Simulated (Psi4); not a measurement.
C₂H₅S (SMILES C[CH-]S), charge -1, singlet, geometry from GFN2-xTB (a gas-phase anion, which may not be bound at this level), with bond 7-1 at 2.2 times its length.

Psi4 was given this input:
```
memory 2 GB

molecule {
-1 1
C     1.52434303    0.56093113    0.31490785
C     0.04453370    0.87676947    0.10016236
S    -0.85537500   -0.67174547   -0.23650192
H    -1.44275204   -0.78543274    0.97497304
H    -0.04239817    1.42199110   -0.87086914
H     2.05346159    1.50095317    0.52444131
H     1.79209812   -0.86920912    2.23878629
H     2.05837829    0.07334497   -0.52433387
}

set {
  basis def2-sv(p)
  stability_analysis check
  scf_type pk
}

energy('scf')
print_variables()
```

Problem. Predict the number of basis functions from Psi4 with HF/def2-SV(P).

Solution. 56

Problem. Predict the total energy from HF/def2-SV(P).

Solution. -475.711631 Ha

Problem. Give the nuclear repulsion energy at the level HF/def2-SV(P).

Solution. 95.5346 Eh

A gas-phase anion may not be bound at this level; its values then depend on the basis.
